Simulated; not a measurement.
Isoelectronic series with 41 electrons, each ion in its NIST ground configuration. Calculated with a radial shooting solver on a logarithmic mesh with Libxc functionals: scalar-relativistic Kohn-Sham, PBE, spin-polarised, spherical densities, finite nucleus; open shells are filled with parallel spins first (spin-orbit coupling, left out, can overturn this in heavy ions); Fermi nuclear charge, rms radius of each element as measured or else 0.836 A^(1/3) + 0.57 fm. Total energies (hartree) and orbital eigenvalues (hartree):

ion    configuration  E (hartree)      4d up    4p down
Am54+       [Kr] 4d5  -28186.4664  -119.8034  -132.9011
Cm55+       [Kr] 4d5  -28912.2208  -123.8310  -137.3308
Bk56+       [Kr] 4d5  -29650.0870  -127.9256  -141.8385
Cf57+       [Kr] 4d5  -30400.6057  -132.0872  -146.4246
Es58+       [Kr] 4d5  -31164.3781  -136.3157  -151.0895
Fm59+       [Kr] 4d5  -31941.2551  -140.6115  -155.8337
Md60+       [Kr] 4d5  -32731.9980  -144.9746  -160.6576
No61+       [Kr] 4d5  -33536.6549  -149.4051  -165.5617
Lr62+       [Kr] 4d5  -34355.0155  -153.9033  -170.5467
Rf63+       [Kr] 4d5  -35188.3535  -158.4692  -175.6128
Db64+       [Kr] 4d5  -36036.5339  -163.1028  -180.7606
Sg65+       [Kr] 4d5  -36899.8993  -167.8045  -185.9907
Bh66+       [Kr] 4d5  -37778.8099  -172.5742  -191.3035
Hs67+       [Kr] 4d5  -38673.9130  -177.4122  -196.6997
Mt68+       [Kr] 4d5  -39584.0758  -182.3188  -202.1799
Ds69+       [Kr] 4d5  -40511.2715  -187.2939  -207.7446

Timing: 16 timed runs behind this took 0.17 to 0.2 s of wall time each (median 0.18 s), on one thread (processor not recorded).
